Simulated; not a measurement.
Input for B(H)3(OMe2) (C2H9BO), SMILES B.COC (of its parts, which are bonded in the computed structure), neutral, multiplicity 1, r2SCAN-D4/def2-SVP.

Input:
```yaml
crystal:
  periodic: [false, false, false]
  atoms:
    - {symbol: B, position_ang: [1.57438540, -0.08278124, 0.00000002]}
    - {symbol: H, position_ang: [2.00605238, 0.40093534, 0.99235765]}
    - {symbol: H, position_ang: [2.00605241, 0.40093534, -0.99235758]}
    - {symbol: H, position_ang: [1.58334654, -1.27484966, 0.00000003]}
    - {symbol: C, position_ang: [-0.68344267, -0.07677869, -1.17119792]}
    - {symbol: O, position_ang: [-0.02432401, 0.36186943, 0.00000000]}
    - {symbol: C, position_ang: [-0.68344271, -0.07677869, 1.17119790]}
    - {symbol: H, position_ang: [-0.69162907, -1.16949201, -1.23789682]}
    - {symbol: H, position_ang: [-0.13367167, 0.32551190, -2.01893902]}
    - {symbol: H, position_ang: [-1.71043617, 0.30061717, -1.18079604]}
    - {symbol: H, position_ang: [-1.71043621, 0.30061716, 1.18079598]}
    - {symbol: H, position_ang: [-0.69162912, -1.16949201, 1.23789680]}
    - {symbol: H, position_ang: [-0.13367174, 0.32551190, 2.01893901]}
basis:
  gaussian:
    orbitals: def2-SVP
hamiltonian:
  xc: r2scan
  dispersion: d4
relax: {f_tol: 0.002, max_steps: 200}
```

Output:

```
WARN dft: RAYON_NUM_THREADS=1 ignored (pool sized by the plan → 1); use --threads N
Functional definition: r2SCAN
integrals: 0.04 GiB planned
1135 factors; their error is unknown
mean field: 0.29 GiB planned
mean field evaluation 1: about -4931.0941 eV, gradient 4.2e1 eV
mean field evaluation 2: about -4930.8868 eV, gradient 4.4e1 eV
mean field evaluation 4: about -4936.2590 eV, gradient 2.7e0 eV
mean field evaluation 8: about -4936.2694 eV, gradient 3.2e-2 eV
mean field evaluation 16: about -4936.2294 eV, gradient 3.1e-5 eV
mean field -4936.22940154 eV, -181.4030846103 hartree, gradient 3.1e-5 eV, S^2 0.000000; 0 other end points of the search recorded, 0 dependent functions left out
the calculation of the forces begins
reference -4936.22941158 eV, -181.4030849792 hartree; 17, 17 occupied and 84, 84 virtual orbitals, 1135 factors
relax step   1: F+E_penalty+E_count = -4936.28153255 eV  Δ(F+E_penalty+E_count) = +0.000e0 eV  max|allowed force component| = 7.456e-1 eV/Å  Δτ_max = 0.0000 Å  (27 SCF iters, accepted)
these checks for a lower state are left out or cut short: starts, cluster_reference, orbital_swaps, neighbouring_geometries, increment
integrals: 0.04 GiB planned
1135 factors; their error is unknown
mean field: 0.29 GiB planned
mean field -4936.29537893 eV, -181.4055092344 hartree, gradient 6.2e-6 eV, S^2 0.000000; 0 other end points of the search recorded, 0 dependent functions left out
the calculation of the forces begins
reference -4936.29538897 eV, -181.4055096034 hartree; 17, 17 occupied and 84, 84 virtual orbitals, 1135 factors
relax step   2: F+E_penalty+E_count = -4936.34748103 eV  Δ(F+E_penalty+E_count) = -6.595e-2 eV  max|allowed force component| = 2.458e-1 eV/Å  Δτ_max = 0.0405 Å  (30 SCF iters, accepted)
these checks for a lower state are left out or cut short: starts, cluster_reference, orbital_swaps, neighbouring_geometries, increment
integrals: 0.04 GiB planned
1135 factors; their error is unknown
mean field: 0.29 GiB planned
mean field evaluation 32: about -4936.3037 eV, gradient 7.2e-6 eV
mean field -4936.30367305 eV, -181.4058140378 hartree, gradient 7.2e-6 eV, S^2 0.000000; 0 other end points of the search recorded, 0 dependent functions left out
the calculation of the forces begins
reference -4936.30368311 eV, -181.4058144074 hartree; 17, 17 occupied and 84, 84 virtual orbitals, 1135 factors
relax step   3: F+E_penalty+E_count = -4936.35572081 eV  Δ(F+E_penalty+E_count) = -8.240e-3 eV  max|allowed force component| = 1.418e-1 eV/Å  Δτ_max = 0.0405 Å  (30 SCF iters, accepted)
these checks for a lower state are left out or cut short: starts, cluster_reference, orbital_swaps, neighbouring_geometries, increment
integrals: 0.04 GiB planned
1135 factors; their error is unknown
mean field: 0.29 GiB planned
mean field -4936.30424551 eV, -181.4058350753 hartree, gradient 7.3e-6 eV, S^2 0.000000; 0 other end points of the search recorded, 0 dependent functions left out
the calculation of the forces begins
reference -4936.30425556 eV, -181.4058354448 hartree; 17, 17 occupied and 84, 84 virtual orbitals, 1135 factors
relax step   4: F+E_penalty+E_count = -4936.35628245 eV  Δ(F+E_penalty+E_count) = -5.616e-4 eV  max|allowed force component| = 6.437e-2 eV/Å  Δτ_max = 0.0045 Å  (31 SCF iters, accepted)
these checks for a lower state are left out or cut short: starts, cluster_reference, orbital_swaps, neighbouring_geometries, increment
integrals: 0.04 GiB planned
1135 factors; their error is unknown
mean field: 0.29 GiB planned
mean field -4936.30450102 eV, -181.4058444651 hartree, gradient 7.3e-6 eV, S^2 0.000000; 0 other end points of the search recorded, 0 dependent functions left out
the calculation of the forces begins
reference -4936.30451107 eV, -181.4058448343 hartree; 17, 17 occupied and 84, 84 virtual orbitals, 1135 factors
relax step   5: F+E_penalty+E_count = -4936.35653948 eV  Δ(F+E_penalty+E_count) = -2.570e-4 eV  max|allowed force component| = 1.152e-2 eV/Å  Δτ_max = 0.0045 Å  (30 SCF iters, accepted)
these checks for a lower state are left out or cut short: starts, cluster_reference, orbital_swaps, neighbouring_geometries, increment
integrals: 0.04 GiB planned
1135 factors; their error is unknown
mean field: 0.29 GiB planned
mean field -4936.30450374 eV, -181.4058445650 hartree, gradient 1.4e-5 eV, S^2 0.000000; 0 other end points of the search recorded, 0 dependent functions left out
the calculation of the forces begins
reference -4936.30451378 eV, -181.4058449341 hartree; 17, 17 occupied and 84, 84 virtual orbitals, 1135 factors
relax step   6: F+E_penalty+E_count = -4936.35654714 eV  Δ(F+E_penalty+E_count) = -7.660e-6 eV  max|allowed force component| = 1.587e-2 eV/Å  Δτ_max = 0.0026 Å  (23 SCF iters, accepted)
these checks for a lower state are left out or cut short: starts, cluster_reference, orbital_swaps, neighbouring_geometries, increment
integrals: 0.04 GiB planned
1135 factors; their error is unknown
mean field: 0.29 GiB planned
mean field -4936.30451703 eV, -181.4058450535 hartree, gradient 2.0e-5 eV, S^2 0.000000; 0 other end points of the search recorded, 0 dependent functions left out
the calculation of the forces begins
reference -4936.30452708 eV, -181.4058454227 hartree; 17, 17 occupied and 84, 84 virtual orbitals, 1135 factors
relax step   7: F+E_penalty+E_count = -4936.35655988 eV  Δ(F+E_penalty+E_count) = -1.274e-5 eV  max|allowed force component| = 4.116e-4 eV/Å  Δτ_max = 0.0014 Å  (22 SCF iters, accepted)
integrals: 0.04 GiB planned
1135 factors; their error is unknown
mean field: 0.29 GiB planned
mean field evaluation 64: about -4936.3447 eV, gradient 1.9e-1 eV
mean field -4936.30451703 eV, -181.4058450535 hartree, gradient 2.0e-5 eV, S^2 0.000000; 1 other end points of the search recorded, 0 dependent functions left out
the calculation of the forces begins
reference -4936.30452708 eV, -181.4058454227 hartree; 17, 17 occupied and 84, 84 virtual orbitals, 1135 factors
Total energy: -4936.35656992 eV, -181.4077579620 hartree
Atom 0 at     1.591940    -0.075365     0.000000 Å, force    -0.000120    -0.000299    -0.000000 eV/Å
Atom 1 at     2.002337     0.432714     1.027786 Å, force     0.000145     0.000065    -0.000011 eV/Å
Atom 2 at     2.002337     0.432714    -1.027786 Å, force     0.000145     0.000065     0.000011 eV/Å
Atom 3 at     1.591907    -1.301587     0.000000 Å, force     0.000023     0.000301     0.000000 eV/Å
Atom 4 at    -0.690828    -0.085671    -1.193795 Å, force    -0.000234     0.000205    -0.000337 eV/Å
Atom 5 at    -0.010312     0.316193     0.000000 Å, force     0.000063    -0.000172    -0.000000 eV/Å
Atom 6 at    -0.690828    -0.085671     1.193795 Å, force    -0.000234     0.000205     0.000337 eV/Å
Atom 7 at    -0.713407    -1.186325    -1.261785 Å, force     0.000192     0.000175     0.000099 eV/Å
Atom 8 at    -0.120243     0.326960    -2.032579 Å, force     0.000017    -0.000412    -0.000111 eV/Å
Atom 9 at    -1.711048     0.325615    -1.176785 Å, force    -0.000102     0.000052     0.000173 eV/Å
Atom 10 at    -1.711048     0.325615     1.176785 Å, force    -0.000102     0.000052    -0.000173 eV/Å
Atom 11 at    -0.713407    -1.186325     1.261785 Å, force     0.000192     0.000175    -0.000099 eV/Å
Atom 12 at    -0.120244     0.326960     2.032579 Å, force     0.000017    -0.000412     0.000111 eV/Å
Dipole moment:    -1.021378    -0.026792    -0.000000 e Å
```

The calculation finished and met its thresholds.

Cost: roughly 24 core-seconds.
